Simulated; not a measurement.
A set of 12 reactions (redistribution), with CCSD(T)/CBS values in kJ/mol:

```json
{"reaction": "`[NH2][Sn][Cl]` + `[CH3][Zr]([NH2])([NH2])[NH2]` → `[CH3][Sn][Cl]` + `[NH2][Zr]([NH2])([NH2])[NH2]`", "ΔE": "-28.4"}
{"reaction": "`C[B]([GeH3])[AlH][F]` + `[CH3][GeH2][F]` → `C[BH][AlH][F]` + `[F][GeH2][CH2][GeH3]`", "ΔE": "11.9"}
{"reaction": "`[Cl][GeH]([Cl])[Br]` + `[OH][MgH]` → `[OH][GeH]([Cl])[Cl]` + `[MgH][Br]`", "ΔE": "-51.7"}
{"reaction": "`CC(Cl)BS` + `N[SiH](N)O` → `CC(Cl)BN` + `N[SiH](O)S`", "ΔE": "-41.8"}
{"reaction": "`C[CH2][Mg][CH2]C` + `N[Si]1(F)C=N1` → `C[CH2][Mg][NH2]` + `CC[Si]1(F)C=N1`", "ΔE": "-32.3"}
{"reaction": "`NB(N)Cl` + `[NH2][Y]([F])[Cl]` → `NB(N)N` + `[F][Y]([Cl])[Cl]`", "ΔE": "-102.8"}
{"reaction": "`[CH3][Mg][Cl]` + `CBN([SiH3])[SiH3]` → `[SiH3][N]([SiH3])[Mg][Cl]` + `CBC`", "ΔE": "8.6"}
{"reaction": "`[SiH3]B(Cl)Cl` + `C[SiH2][NH][AlH2]` → `ClBCl` + `C[SiH]([SiH3])[NH][AlH2]`", "ΔE": "-12.7"}
{"reaction": "`[SH][In]([SH])[Cl]` + `C[N](C)[Zn][Cl]` → `C[N](C)[In]([SH])[Cl]` + `[SH][Zn][Cl]`", "ΔE": "-17.7"}
{"reaction": "`C[SiH](S)CF` + `F[CH2][SnH2][SiH3]` → `C[SiH]([SiH3])CF` + `F[CH2][SnH2][SH]`", "ΔE": "31.3"}
{"reaction": "`CSS[SiH2][SiH3]` + `CC[SiH](O)F` → `O[SiH](F)C[SiH3]` + `C[SiH2]SSC`", "ΔE": "-59.3"}
{"reaction": "`N[SiH](O)[SbH2]` + `[NH2][GeH2][O][SiH](N)F` → `[NH2][GeH2][SiH](N)O` + `N[SiH](F)[O][SbH2]`", "ΔE": "74.5"}
```

Isolated molecules relaxed with PBE0-D4/def2-TZVP; ΔE leaves out vibrations. CCSD(T)/CBS is the MP2 limit (def2-TZVPP, def2-QZVPP) plus CCSD(T) − MP2 in def2-TZVPP, frozen cores. This one scheme is used for every species. DFT in def2-TZVPP. B3LYP here is the variant with VWN-RPA as its local correlation; programs differ in this. Elements past krypton have def2 core potentials. For Br, Ge, In, Mg, Sb, Sn, Y, Zr outer-core shells are correlated without core-valence functions, which leaves a few kJ/mol of doubt a bond. Scalar relativity is left out up to krypton. One conformer a species, not always the lowest.

Q: Give the mean, mean absolute and largest difference (level minus CCSD(T)/CBS, kJ/mol) for: PBE-D4, r2SCAN-D4, B3LYP-D4, ωB97X-V, ωB97M-V, PBE, r2SCAN, PBE0, MP2/def2-TZVPP, HF/def2-QZVPP, MP2/def2-QZVPP, SCS-MP2/def2-QZVPP, HF/CBS(def2), CCSD/CBS(def2). (Estimate.)

A: Computed: 
| level | mean | mean absolute | largest |
| --- | --- | --- | --- |
| PBE-D4 | 3.2 | 7.6 | 13.8 |
| r2SCAN-D4 | 0.9 | 4.1 | 11.4 |
| B3LYP-D4 | 1.2 | 4.1 | 11.0 |
| ωB97X-V | -0.5 | 2.9 | -7.9 |
| ωB97M-V | 0.4 | 3.2 | 7.9 |
| PBE | 3.0 | 7.5 | 13.8 |
| r2SCAN | 0.9 | 4.1 | 12.0 |
| PBE0 | 1.3 | 4.5 | 11.7 |
| MP2/def2-TZVPP | 1.4 | 4.7 | 10.6 |
| HF/def2-QZVPP | -5.7 | 9.7 | -25.9 |
| MP2/def2-QZVPP | 0.7 | 3.4 | -8.3 |
| SCS-MP2/def2-QZVPP | -0.4 | 2.6 | -6.6 |
| HF/CBS(def2) | -5.8 | 9.7 | -25.7 |
| CCSD/CBS(def2) | -0.8 | 1.2 | -3.7 |

The largest T1 diagnostic in the set is 0.016, for `[NH2][Sn][Cl]` (customary mark 0.02).

CCSD(T)/CBS is a level of theory with its own doubt, and the functionals carry their triple-zeta basis error, so these figures describe this set and don't rank the functionals.

Wall times of runs on species here (3 to 15 atoms): PBE-D4/def2-TZVPP single point (48 runs), 0.45 to 21 s each on 2 to 8 threads, plus one NVIDIA H100 GPU for 8 of the runs; B3LYP-D4/def2-TZVPP single point (48 runs), 0.5 to 10 s each on 2 to 8 threads, plus one NVIDIA H100 GPU for 8 of the runs; wB97X-V/def2-TZVPP single point (48 runs), 1.4 to 15 s each on 2 to 8 threads, plus one NVIDIA H100 GPU for 8 of the runs; wB97M-V/def2-TZVPP single point (48 runs), 1.7 to 21 s each on 2 to 8 threads, plus one NVIDIA H100 GPU for 8 of the runs; PBE0-D4/def2-TZVP relaxation (48 runs), 2.9 to 73 s each on 2 to 8 threads, plus one NVIDIA H100 GPU for 9 of the runs; PBE0-D4/def2-TZVP vibrational analysis (36 runs), 4.2 s to 4.2 min each on 2 to 8 threads, plus one NVIDIA H100 GPU for 4 of the runs. They ran on various AMD EPYC, Arm Neoverse and Intel Xeon processors (where recorded). Some hosts and some GPUs were shared, so the times are rough. The program was a development build.
